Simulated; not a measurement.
Reactions of `B[CH2][GeH2][CH3]`.

Program: an electronic-structure code. Geometries: PBE0-D4/def2-TZVP. ΔE: electronic, gas phase. CCSD(T)/CBS adds triple-zeta CCSD(T) − MP2 to the extrapolated MP2 energy (def2 sets, frozen cores). This one scheme is used for every species. DFT in def2-TZVPP. For Br, Ge outer-core shells are correlated without core-valence functions, which leaves a few kJ/mol of doubt a bond. Scalar relativity is left out up to krypton. Each species was taken in one conformer, which may not be the lowest.

| reaction | HF/CBS(def2) (eV) | ωB97M-V (eV) | PBE-D4 (eV) | PBE0-D4 (eV) | CCSD(T)/CBS(def2) (eV) |
| --- | --- | --- | --- | --- | --- |
| `B[CH2][GeH2][CH3]` + `O[SiH2]CS` → `CO[SiH2]CS` + `B[CH2][GeH3]` | 0.68 | 0.91 | 0.92 | 0.92 | 0.96 |
| `B[CH2][GeH2][CH3]` + HCl → `[CH3][GeH2][CH2]Cl` + BH₃ | 0.84 | 1.07 | 1.14 | 1.12 | 1.07 |
| `B[CH2][GeH2][CH3]` + `CC(O)F` → `BOC(C)F` + `[CH3][GeH2][CH3]` | -1.36 | -1.16 | -1.09 | -1.10 | -1.15 |
| `B[CH2][GeH2][CH3]` + H₂ → `BC` + `[CH3][GeH3]` | -0.53 | -0.15 | -0.08 | -0.13 | -0.09 |
| `B[CH2][GeH2][CH3]` + `C[SiH](O)Br` → `BO[SiH](C)Br` + `[CH3][GeH2][CH3]` | -1.40 | -1.16 | -1.08 | -1.11 | -1.15 |

Largest T1 diagnostic: 0.013, for `BOC(C)F`.

Wall times of runs on species here (2 to 13 atoms): PBE-D4/def2-TZVPP single point (15 runs), 0.1 to 11 s each; PBE0-D4/def2-TZVP vibrational analysis (11 runs), 0.15 s to 4.2 min each. They ran on 2 to 4 threads of various AMD EPYC, Arm Neoverse and Intel Xeon processors (where recorded). Some hosts were shared, and the program was a development build.
